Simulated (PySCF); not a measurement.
PySCF input file for B(H)(F)2(HOMe) (CH5BF2O), SMILES CO.FBF (of its parts, which are bonded in the computed structure), neutral, multiplicity 1, PBE-D3(BJ)/def2-SVP. The structure is a stationary point at PBE-D3(BJ)/def2-SVP. The structure was generated by enumeration; whether it is a known compound was not checked.

```python
import numpy as np
from pyscf import gto, scf, dft, df
from pyscf.hessian import thermo

mol = gto.M(
    atom='''
    B     0.65452436   -0.50761190    0.48174188
    H     1.82354459   -0.81829806    0.28025647
    F     0.42545237    0.48507301    1.40253425
    F    -0.29367691   -1.48750333    0.46486908
    C    -0.98474164    0.93871577   -1.11404616
    O     0.31898171    0.31880822   -1.03534665
    H    -1.10767736    1.70517014   -0.32357585
    H    -1.71007490    0.12332631   -0.94792914
    H    -1.12732353    1.37331548   -2.12188321
    H     1.01952625    0.99365819   -1.13515761
    ''',
    basis='def2-SVP',
    charge=0,
    spin=0,
    max_memory=1600,
    verbose=3,
)
mf = dft.RKS(mol, xc='pbe').density_fit(auxbasis='def2-universal-jkfit')
mf.disp = 'd3bj'
mf.grids.level = 3
mf.conv_tol = 1e-11
mf.max_cycle = 100
mf.kernel()

# [left out here: the lines that compute and print the analytic Hessian (its translational invariance restored by hand, since the grid's response is missing), thermochemistry and intensities]
```

Log of the run:

```
converged SCF energy = -340.35610196946

WARN: DFTD3 does not support analytical Hessian, using finite difference


WARN: Mole.unit (angstrom) is changed to Bohr

Mode                                 0                   1                   2
Irrep
Freq [cm^-1]                       63.0223            148.1557            181.4817
Reduced mass [au]                   3.2544              1.1150              3.6805
Force const [Dyne/A]                0.0076              0.0144              0.0714
Char temp [K]                      90.6751            213.1631            261.1117
Normal mode                   x     y     z       x     y     z       x     y     z
       0   B                 0.00 -0.01  0.00    0.01  0.01  0.00   -0.00  0.01 -0.03
       1   H                -0.02 -0.09 -0.01    0.00  0.01 -0.01    0.00 -0.04  0.09
       2   F                 0.08 -0.02  0.04    0.01 -0.03  0.04   -0.04  0.05 -0.06
       3   F                -0.07  0.07 -0.03    0.00  0.01 -0.03   -0.04  0.04 -0.06
       4   C                -0.05 -0.13 -0.05   -0.01 -0.00 -0.03    0.03 -0.08  0.16
       5   O                 0.04  0.07  0.03   -0.01  0.02  0.02    0.07 -0.03  0.00
       6   H                -0.23 -0.18 -0.02    0.13  0.38 -0.39    0.12 -0.06  0.15
       7   H                 0.07 -0.25 -0.15    0.02  0.08  0.49    0.09 -0.10  0.30
       8   H                -0.03 -0.10 -0.04   -0.19 -0.49 -0.22   -0.12 -0.12  0.16
       9   H                -0.06  0.19  0.16    0.00 -0.01 -0.09    0.03  0.00  0.01
Mode                                 3                   4                   5
Irrep
Freq [cm^-1]                      299.0715            333.0278            461.2811
Reduced mass [au]                   3.9547              5.7396              6.6028
Force const [Dyne/A]                0.2084              0.3751              0.8278
Char temp [K]                     430.2973            479.1529            663.6807
Normal mode                   x     y     z       x     y     z       x     y     z
       0   B                 0.02  0.08  0.01   -0.03  0.04 -0.10   -0.00  0.08 -0.17
       1   H                 0.03  0.11  0.02   -0.02  0.02 -0.07    0.00  0.12 -0.25
       2   F                 0.01 -0.01  0.10    0.03  0.04 -0.05   -0.05 -0.10  0.00
       3   F                 0.01  0.08 -0.09    0.01 -0.03 -0.03    0.00  0.06  0.10
       4   C                -0.00 -0.02 -0.00    0.00  0.01 -0.02    0.02 -0.02  0.01
       5   O                -0.05 -0.11 -0.00   -0.03 -0.04  0.19    0.03  0.01  0.00
       6   H                 0.03 -0.09  0.06   -0.07  0.05 -0.08    0.02 -0.03  0.02
       7   H                -0.07  0.02 -0.11   -0.05  0.04 -0.09    0.05 -0.04  0.01
       8   H                 0.08  0.09  0.03    0.20 -0.05 -0.07    0.02 -0.02  0.01
       9   H                 0.02 -0.22 -0.31    0.03 -0.11  0.16    0.06 -0.02 -0.04
Mode                                 6                   7                   8
Irrep
Freq [cm^-1]                      573.2068            630.9516            955.3301
Reduced mass [au]                   3.8507              1.4575              2.7751
Force const [Dyne/A]                0.7454              0.3419              1.4922
Char temp [K]                     824.7169            907.7988           1374.5073
Normal mode                   x     y     z       x     y     z       x     y     z
       0   B                -0.13  0.08 -0.07   -0.06  0.03 -0.02    0.01  0.03 -0.07
       1   H                -0.12  0.15 -0.13   -0.08 -0.04 -0.03    0.03 -0.26  0.45
       2   F                 0.05  0.05  0.09    0.02  0.03  0.01    0.00 -0.00  0.02
       3   F                -0.00 -0.08 -0.01   -0.02 -0.08  0.01    0.00 -0.01  0.01
       4   C                 0.02 -0.01  0.00    0.02 -0.02  0.01   -0.16  0.07 -0.01
       5   O                 0.03 -0.02 -0.07    0.03  0.08  0.03    0.12 -0.05 -0.00
       6   H                 0.10 -0.03  0.03   -0.09 -0.06  0.04   -0.05  0.06  0.00
       7   H                 0.04 -0.02  0.07    0.12 -0.12 -0.03   -0.13  0.04 -0.00
       8   H                -0.06 -0.00  0.02   -0.04 -0.01  0.02   -0.04  0.05 -0.03
       9   H                 0.01  0.06  0.36    0.13 -0.16 -0.76    0.03  0.04 -0.07
Mode                                 9                  10                  11
Irrep
Freq [cm^-1]                     1026.6094           1034.0946           1041.0849
Reduced mass [au]                   2.1550              1.4571              1.2684
Force const [Dyne/A]                1.3382              0.9180              0.8100
Char temp [K]                    1477.0624           1487.8319           1497.8894
Normal mode                   x     y     z       x     y     z       x     y     z
       0   B                 0.13 -0.07 -0.05    0.08  0.01  0.04   -0.04 -0.06  0.02
       1   H                 0.02 -0.18 -0.54    0.23  0.67 -0.14   -0.17 -0.34 -0.33
       2   F                -0.04  0.08  0.07    0.01 -0.00 -0.02   -0.02  0.02  0.01
       3   F                -0.04 -0.03 -0.00   -0.07 -0.04 -0.00    0.05  0.04 -0.01
       4   C                -0.03 -0.01  0.00   -0.05  0.05 -0.01   -0.03  0.07 -0.02
       5   O                 0.03 -0.01  0.00    0.05 -0.02  0.01    0.01 -0.02  0.00
       6   H                 0.09  0.03 -0.02   -0.16 -0.00  0.03   -0.26 -0.05  0.06
       7   H                -0.14  0.09 -0.01    0.12 -0.10  0.02    0.28 -0.20  0.03
       8   H                 0.11  0.02 -0.00   -0.16  0.00 -0.02   -0.29 -0.03 -0.02
       9   H                -0.13  0.14 -0.08    0.19 -0.17  0.06    0.33 -0.33  0.15
Mode                                12                  13                  14
Irrep
Freq [cm^-1]                     1107.4420           1132.3182           1280.2399
Reduced mass [au]                   2.1878              1.3170              2.0229
Force const [Dyne/A]                1.5809              0.9948              1.9535
Char temp [K]                    1593.3624           1629.1538           1841.9802
Normal mode                   x     y     z       x     y     z       x     y     z
       0   B                -0.11  0.01  0.12   -0.03  0.01  0.02   -0.06 -0.16 -0.06
       1   H                -0.18  0.13 -0.42   -0.04  0.03 -0.09    0.09  0.27  0.13
       2   F                 0.01 -0.03 -0.05    0.00 -0.01 -0.01    0.00  0.03  0.03
       3   F                 0.04  0.03 -0.01    0.01  0.00 -0.00    0.03  0.04  0.00
       4   C                -0.07 -0.02 -0.01   -0.01  0.02  0.12   -0.04 -0.06  0.02
       5   O                 0.09 -0.02  0.03    0.02 -0.02 -0.06    0.01  0.06 -0.01
       6   H                 0.18  0.02 -0.01   -0.47  0.28 -0.20    0.15  0.08 -0.09
       7   H                -0.25  0.16  0.03   -0.02 -0.04 -0.27   -0.26  0.11 -0.04
       8   H                -0.00  0.13  0.04    0.46 -0.31 -0.08    0.14  0.06  0.05
       9   H                -0.09  0.14 -0.14   -0.02  0.03 -0.02    0.35 -0.29  0.05
Mode                                15                  16                  17
Irrep
Freq [cm^-1]                     1313.0005           1395.8617           1412.8166
Reduced mass [au]                   1.7836              1.1277              1.0659
Force const [Dyne/A]                1.8117              1.2946              1.2536
Char temp [K]                    1889.1154           2008.3342           2032.7286
Normal mode                   x     y     z       x     y     z       x     y     z
       0   B                -0.07 -0.14 -0.06   -0.02 -0.03  0.01    0.01  0.02  0.02
       1   H                 0.05  0.27  0.08   -0.00  0.06 -0.02   -0.01 -0.04 -0.03
       2   F                 0.00  0.02  0.02    0.00  0.00 -0.00    0.00 -0.01 -0.01
       3   F                 0.03  0.04  0.00    0.01  0.01 -0.00   -0.00 -0.00 -0.00
       4   C                 0.04  0.07 -0.01   -0.08  0.03 -0.02   -0.03  0.04  0.02
       5   O                 0.02 -0.05  0.02   -0.02  0.00 -0.00   -0.00  0.03 -0.00
       6   H                -0.14 -0.12  0.15    0.33 -0.03  0.10    0.40 -0.25  0.34
       7   H                 0.13 -0.02 -0.05    0.44 -0.38  0.27   -0.13  0.04 -0.36
       8   H                -0.20 -0.19 -0.09    0.57  0.06 -0.09   -0.02 -0.60 -0.25
       9   H                -0.37  0.33 -0.18   -0.06  0.04 -0.03    0.11 -0.09  0.04
Mode                                18                  19                  20
Irrep
Freq [cm^-1]                     1434.0900           2499.6447           2988.0290
Reduced mass [au]                   1.0393              1.0939              1.0316
Force const [Dyne/A]                1.2593              4.0269              5.4266
Char temp [K]                    2063.3361           3596.4322           4299.1084
Normal mode                   x     y     z       x     y     z       x     y     z
       0   B                -0.00 -0.01 -0.01   -0.09  0.02  0.02    0.00 -0.00  0.00
       1   H                 0.01  0.01  0.01    0.91 -0.24 -0.16   -0.00  0.00 -0.00
       2   F                -0.00  0.00  0.00   -0.00 -0.00 -0.00    0.00 -0.00 -0.00
       3   F                 0.00  0.00  0.00    0.00  0.00 -0.00    0.00  0.00 -0.00
       4   C                -0.02 -0.01  0.04    0.00 -0.00 -0.00   -0.03  0.03 -0.00
       5   O                -0.00 -0.01  0.01   -0.00  0.00 -0.00   -0.00  0.00 -0.00
       6   H                 0.40  0.40 -0.30    0.00 -0.00  0.00    0.07 -0.45 -0.47
       7   H                 0.22 -0.32 -0.53    0.00 -0.00  0.00    0.27  0.31 -0.06
       8   H                -0.30  0.12  0.11    0.00 -0.00  0.00    0.07 -0.23  0.55
       9   H                -0.08  0.06 -0.01   -0.01  0.01 -0.00   -0.01 -0.00 -0.00
Mode                                21                  22                  23
Irrep
Freq [cm^-1]                     3090.9315           3126.4789           3680.6610
Reduced mass [au]                   1.1105              1.1062              1.0672
Force const [Dyne/A]                6.2507              6.3708              8.5182
Char temp [K]                    4447.1623           4498.3070           5295.6517
Normal mode                   x     y     z       x     y     z       x     y     z
       0   B                 0.00 -0.00 -0.00    0.00 -0.00 -0.00   -0.00  0.00 -0.00
       1   H                -0.00  0.00  0.00   -0.00  0.00  0.00    0.00 -0.00 -0.00
       2   F                -0.00  0.00  0.00   -0.00 -0.00  0.00    0.00 -0.00  0.00
       3   F                -0.00  0.00  0.00   -0.00  0.00 -0.00   -0.00 -0.00  0.00
       4   C                -0.01 -0.02 -0.09    0.04  0.08 -0.02   -0.00  0.00  0.00
       5   O                 0.00  0.00  0.00   -0.00 -0.00  0.00    0.04  0.04 -0.01
       6   H                -0.06  0.46  0.47    0.02 -0.14 -0.17   -0.00  0.00  0.00
       7   H                 0.06  0.06 -0.03   -0.56 -0.64  0.13   -0.01 -0.01  0.00
       8   H                 0.07 -0.27  0.61    0.04 -0.12  0.31   -0.00  0.00 -0.00
       9   H                -0.00 -0.00  0.00    0.00  0.01 -0.00   -0.69 -0.66  0.11
temperature 298.1500 [K]
pressure 101325.00 [Pa]
Rotational constants [GHz] 6.73421 3.86800 3.15208
Symmetry number 1
Zero-point energy (ZPE) 0.07110 [Eh]   186670.265 [J/mol]
                           tot       elec      trans        rot        vib
Entropy [J/mol/K]       331.246      0.000    163.683    107.837     59.726
Cv [J/mol/K]             87.720      0.000     12.472     12.472     62.776
Cp [J/mol/K]             96.034      0.000     20.786     12.472     62.776
Internal energy [J/mol]                      3718.434   3718.434 196255.020
Internal energy [Eh]   -340.27852  -340.35610
Enthalpy [J/mol]                             6197.391   3718.434 196255.020
Enthalpy [Eh]          -340.27758
Gibbs free energy [J/mol]                  -42604.773 -28433.199 178447.793
Gibbs free energy [Eh] -340.31519
mode   freq/cm-1   IR/(km/mol)
   1       63.02         2.358
   2      148.16         1.666
   3      181.48         0.932
   4      299.07        25.459
   5      333.03        60.931
   6      461.28        62.701
   7      573.21        31.062
   8      630.95       102.922
   9      955.33       197.251
  10     1026.61        18.313
  11     1034.09        22.726
  12     1041.08        40.988
  13     1107.44        98.283
  14     1132.32         6.946
  15     1280.24       184.484
  16     1313.00       145.148
  17     1395.86         2.241
  18     1412.82         1.359
  19     1434.09        11.832
  20     2499.64       235.202
  21     2988.03        21.607
  22     3090.93         9.128
  23     3126.48         0.625
  24     3680.66        79.503
max |gradient| / (hartree/bohr): 0.0004089469352705578
APT charges: [ 1.4261 -0.2768 -0.5943 -0.5884  0.3509 -0.6553  0.0089  0.0576 -0.0048
  0.2759]
```

The calculation finished and met its thresholds.
